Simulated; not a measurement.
Program: an electronic-structure code. Geometries: PBE0-D4/def2-TZVP. ΔE: electronic, gas phase. CCSD(T)/CBS is the MP2 limit (def2-TZVPP, def2-QZVPP) plus CCSD(T) − MP2 in def2-TZVPP, frozen cores. Each species was taken in one conformer, which may not be the lowest.

`CCOC(=O)OC` + `CCCO` → `CCCOC(=O)OC` + `CCO`  (substitution at a C–O bond)

```tsv
species	CCSD/def2-TZVPP energy (Eh)
`CCOC(=O)OC`	-382.30206
`CCCO`	-194.01073
`CCCOC(=O)OC`	-421.53480
`CCO`	-154.77807
```

(1) Work out ΔE.

Largest T1 diagnostic among the species: 0.013.

Results:

(1) ΔE = (-421.53480) + (-154.77807) − (-382.30206) − (-194.01073) = -0.00008 Eh = 0.00 eV. CCSD(T)/CBS gives 0.00 eV.

Wall times of runs on species here: PBE0-D4/def2-TZVP vibrational analysis (2 runs), 63 s to 2.4 min each. They ran on 2 threads (processor not recorded). Development build of the program.
